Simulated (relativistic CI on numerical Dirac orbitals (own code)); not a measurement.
# Calculated levels, Mt39+

These numbers are calculated, not measured: Dirac-Coulomb-Breit CI, orbitals from a KLI potential per configuration, a model potential for QED, unscaled Slater integrals (own radial code, finite nucleus).

Configurations in the expansion (outside the closed core [Kr] 4d10 4f14): 5s²5p⁶5d², 5s²5p⁶5d5f, 5s²5p⁵5d³, 5s²5p⁶5d5g, 5s²5p⁶5d6s, 5s²5p⁵5d²5f, 5s5p⁶5d³, 5s²5p⁶5f6s, 5s²5p⁶5d6p, 5s²5p⁵5d²5g, 5s5p⁶5d²5f, 5s²5p⁶5f5g, 5s²5p⁶6s6p, 5s²5p⁶5d6d, 5s²5p⁵5d²6s, 5s5p⁶5d²5g, 5s²5p⁶5g6p, 5s²5p⁶5d6f, 5s²5p⁵5d²6p, 5s²5p⁶5d7s, 5s²5p⁶5f², 5s²5p⁵5f³, 5s²5p⁶5g², 5s²5p⁵5f5g², 5s²5p⁶6s², 5s²5p⁵5f6s², 5p⁶5d⁴, 5p⁵5d⁵, 5p⁵5d⁴5f, 5s²5p⁶5f6p, 5s²5p⁵5f²6p, 5s²5p⁶5g6s, 5s²5p⁵5f5g6s, 5s²5p⁶6p², 5s²5p⁵5f6p². Double excitations out of closed p, d and f shells are left out; levels of such configurations are missing from the list, as are those of other unlisted configurations, and high levels can miss mixing partners. These lack a partner that the ground configuration has and come out too high: 5s²5p⁵5d²5g, 5s5p⁶5d²5f, 5s²5p⁵5d²6s, 5s5p⁶5d²5g, 5s²5p⁵5d²6p.

The lowest level is 5s²5p⁶5d² ³F2, with 71 % of that term; Hund's rules for 5s²5p⁶5d² give ³F with J = 2, in agreement.

```tsv
No.	Configuration	Term	J	E (eV)	%	Next component (%)	jj configuration (%)
1	5s²5p⁶5d²	³F	2	0.000	71	25 ¹D	5d3/2^2 (99)
2	5s²5p⁶5d²	³P	0	7.241	67	32 ¹S	5d3/2^2 (99)
3	5s²5p⁶5d²	³F	3	33.622	99		5d3/2 5d5/2 (99)
4	5s²5p⁶5d²	³P	2	36.783	50	28 ¹D	5d3/2 5d5/2 (99)
5	5s²5p⁶5d²	³P	1	37.928	99		5d3/2 5d5/2 (99)
6	5s²5p⁶5d²	¹G	4	38.112	73	26 ³F	5d3/2 5d5/2 (99)
7	5s²5p⁶5d²	³F	4	69.832	73	26 ¹G	5d5/2^2 (99)
8	5s²5p⁶5d²	¹D	2	72.389	47	46 ³P	5d5/2^2 (99)
9	5s²5p⁶5d²	¹S	0	80.214	67	32 ³P	5d5/2^2 (99)
10	5p⁵5d³(2D)	³D°	2	157.151	28	18 ⁵F°	5p3/2^3 5d3/2^3 (97)
11	5p⁵5d³(4F)	⁵D°	1	159.201	26	22 ³P°	5p3/2^3 5d3/2^3 (94)
12	5p⁵5d³(2D)	³P°	0	159.976	47	46 ⁵D°	5p3/2^3 5d3/2^3 (98)
13	5p⁵5d³(2D)	³F°	3	161.376	25	17 ³G°	5p3/2^3 5d3/2^3 (98)
14	5p⁵5d³(4F)	⁵F°	3	186.969	37	24 ⁵D°	5p3/2^3 5d3/2^2 5d5/2 (98)
15	5p⁵5d³(4P)	⁵S°	2	189.040	28	22 ³P°	5p3/2^3 5d3/2^2 5d5/2 (97)
16	5p⁵5d³(4F)	⁵G°	4	189.359	30	22 ⁵F°	5p3/2^3 5d3/2^2 5d5/2 (98)
17	5p⁵5d³(4F)	⁵D°	2	191.257	37	36 ³F°	5p3/2^3 5d3/2^2 5d5/2 (96)
18	5p⁵5d³(4F)	⁵D°	1	191.648	40	34 ³D°	5p3/2^3 5d3/2^2 5d5/2 (98)
19	5p⁵5d³(2F)	³G°	5	192.554	33	32 ³H°	5p3/2^3 5d3/2^2 5d5/2 (97)
20	5p⁵5d³(4F)	⁵D°	0	192.599	39	39 ³P°	5p3/2^3 5d3/2^2 5d5/2 (96)
21	5p⁵5d³(4F)	³G°	3	192.881	44	24 ³F°	5p3/2^3 5d3/2^2 5d5/2 (97)
22	5p⁵5d³(2G)	³F°	4	192.941	30	20 ³H°	5p3/2^3 5d3/2^2 5d5/2 (98)
23	5p⁵5d³(2G)	³H°	6	193.188	43	25 ³I°	5p3/2^3 5d3/2^2 5d5/2 (99)
24	5p⁵5d³(4F)	³G°	4	195.778	32	23 ³F°	5p3/2^3 5d3/2^2 5d5/2 (98)
25	5p⁵5d³(4P)	³D°	2	196.208	32	24 ¹D°	5p3/2^3 5d3/2^2 5d5/2 (98)
26	5p⁵5d³(2P)	³S°	1	196.230	33	26 ³P°	5p3/2^3 5d3/2^2 5d5/2 (98)
27	5p⁵5d³(4F)	³G°	3	196.830	26	21 ³F°	5p3/2^3 5d3/2^2 5d5/2 (96)
28	5p⁵5d³(2G)	³G°	5	199.413	31	31 ¹H°	5p3/2^3 5d3/2^2 5d5/2 (99)
29	5p⁵5d³(2D)	³F°	4	201.785	38	21 ⁵D°	5p3/2^3 5d3/2^2 5d5/2 (97)
30	5p⁵5d³(2D)	³P°	2	203.112	33	20 ³D°	5p3/2^3 5d3/2^2 5d5/2 (97)
31	5p⁵5d³(2H)	³G°	3	204.096	51	20 ¹F°	5p3/2^3 5d3/2^2 5d5/2 (78)
32	5p⁵5d³(2D)	³D°	3	207.222	42	16 ³F°	5p3/2^3 5d3/2^2 5d5/2 (95)
33	5p⁵5d³(2G)	³F°	2	208.340	42	18 ¹D°	5p3/2^3 5d3/2^2 5d5/2 (80)
34	5p⁵5d³(4P)	³D°	1	212.427	37	18 ³P°	5p3/2^3 5d3/2^2 5d5/2 (95)
35	5p⁵5d³(2F)	³D°	1	214.598	39	24 ¹P°	5p3/2^3 5d3/2^2 5d5/2 (74)
36	5p⁵5d³(4F)	⁵F°	4	221.288	28	27 ⁵D°	5p3/2^3 5d3/2 5d5/2^2 (98)
37	5p⁵5d³(2D)	³D°	2	223.119	29	22 ³F°	5p3/2^3 5d3/2 5d5/2^2 (97)
38	5p⁵5d³(4F)	⁵G°	5	223.519	43	23 ⁵F°	5p3/2^3 5d3/2 5d5/2^2 (97)
39	5p⁵5d³(4F)	⁵G°	6	225.352	49	24 ³I°	5p3/2^3 5d3/2 5d5/2^2 (98)
40	5p⁵5d³(4P)	⁵D°	3	226.615	21	18 ³G°	5p3/2^3 5d3/2 5d5/2^2 (92)
41	5p⁵5d³(2P)	³D°	2	226.676	33	11 ⁵D°	5p3/2^3 5d3/2 5d5/2^2 (93)
42	5p⁵5d³(2D)	³P°	1	227.187	62	18 ⁵D°	5p3/2^3 5d3/2 5d5/2^2 (97)
43	5p⁵5d³(4F)	³G°	4	227.301	36	18 ⁵D°	5p3/2^3 5d3/2 5d5/2^2 (92)
44	5p⁵5d³(2H)	³I°	7	227.953	100		5p3/2^3 5d3/2 5d5/2^2 (100)
45	5p⁵5d³(4F)	³G°	5	228.060	37	33 ³H°	5p3/2^3 5d3/2 5d5/2^2 (97)
46	5p⁵5d³(2D)	³F°	4	228.480	43	23 ³G°	5p3/2^3 5d3/2 5d5/2^2 (84)
47	5p⁵5d³(2D)	³D°	3	228.647	50	14 ³F°	5p3/2^3 5d3/2 5d5/2^2 (92)
48	5s²5p⁶5d5f	³H°	4	230.080	70	18 ¹G°	5d3/2 5f5/2 (89)
49	5p⁵5d³(2F)	³G°	5	230.366	57	18 ¹H°	5p3/2^3 5d3/2 5d5/2^2 (89)
50	5p⁵5d³(2F)	³F°	3	230.913	36	30 ³D°	5p3/2^3 5d3/2 5d5/2^2 (96)
51	5p⁵5d³(2F)	¹G°	4	231.633	38	22 ³F°	5p3/2^3 5d3/2 5d5/2^2 (97)
52	5p⁵5d³(2H)	³H°	6	232.473	68	25 ¹I°	5p3/2^3 5d3/2 5d5/2^2 (100)
53	5p⁵5d³(4P)	³D°	1	232.525	57	15 ¹P°	5p3/2^3 5d3/2 5d5/2^2 (99)
54	5p⁵5d³(2D)	³P°	0	232.973	78	19 ⁵D°	5p3/2^3 5d3/2 5d5/2^2 (98)
55	5p⁵5d³(2F)	³F°	2	234.380	39	39 ¹D°	5p3/2^3 5d3/2 5d5/2^2 (97)
56	5p⁵5d³(4F)	³G°	3	235.965	21	19 ⁵P°	5p3/2^3 5d3/2 5d5/2^2 (83)
57	5p⁵5d³(2D)	³F°	4	237.762	47	33 ³G°	5p3/2^3 5d3/2 5d5/2^2 (92)
58	5p⁵5d³(2D)	³P°	2	238.141	24	18 ¹D°	5p3/2^3 5d3/2 5d5/2^2 (74)
59	5p⁵5d³(2F)	³G°	5	239.315	39	31 ¹H°	5p3/2^3 5d3/2 5d5/2^2 (85)
60	5s²5p⁶5d5f	³F°	2	239.865	33	27 ¹D°	5d3/2 5f5/2 (70)
61	5p⁵5d³(2D)	³P°	1	240.643	39	33 ³D°	5p3/2^3 5d3/2 5d5/2^2 (96)
62	5p⁵5d³(2D)	³F°	3	242.293	37	29 ¹F°	5p3/2^3 5d3/2 5d5/2^2 (91)
63	5p⁵5d³(2F)	³D°	2	243.474	41	17 ¹D°	5p3/2^3 5d3/2 5d5/2^2 (83)
64	5p⁵5d³(2G)	³F°	3	244.207	32	17 ¹F°	5p3/2^3 5d3/2 5d5/2^2 (76)
65	5p⁵5d³(2D)	³D°	2	244.213	43	19 ¹D°	5p3/2^3 5d3/2 5d5/2^2 (95)
66	5p⁵5d³(2D)	³P°	1	245.690	39	31 ³D°	5p3/2^3 5d3/2 5d5/2^2 (76)
67	5s²5p⁶5d5f	³H°	4	245.796	22	19 ¹G°	5p3/2^3 5d3/2 5d5/2^2 (42)
68	5p⁵5d³(2D)	³P°	0	246.367	70	17 5s²5p⁶5d5f ³P°	5p3/2^3 5d3/2 5d5/2^2 (81)
69	5p⁵5d³(4F)	³D°	2	249.969	39	15 5s²5p⁶5d5f ³F°	5p3/2^3 5d3/2 5d5/2^2 (79)
70	5p⁵5d³(4P)	³S°	1	250.220	27	18 ³D°	5p3/2^3 5d3/2 5d5/2^2 (71)
```

Energies count from the lowest computed level; ° marks odd parity. Percentages are summed over parent terms; the parents shown are those of the largest component, closed shells are left out there. Filled j subshells are mostly left out of the jj labels.

The mean weight of the leading LS term, summed over parents, in these 70 levels is 44 %, and that of the leading jj configuration (from the same eigenvectors) 92 %, so jj coupling describes them better and the LS labels are nominal.

At this charge energies of transitions that change n are usually good to better than 1 %, and those within a shell (Δn = 0) to a few per cent. Terms inside the open d or f shell come out 10 to 20 % too wide with unscaled integrals.

LS names give the leading component of a level, which can be under half, so a name can repeat, a term be missing and a line seem to break the LS rules.

The calculation behind this took 9.6 s (wall time) on one thread of Intel Xeon 6975P-C (Granite Rapids). The host was shared with other jobs.
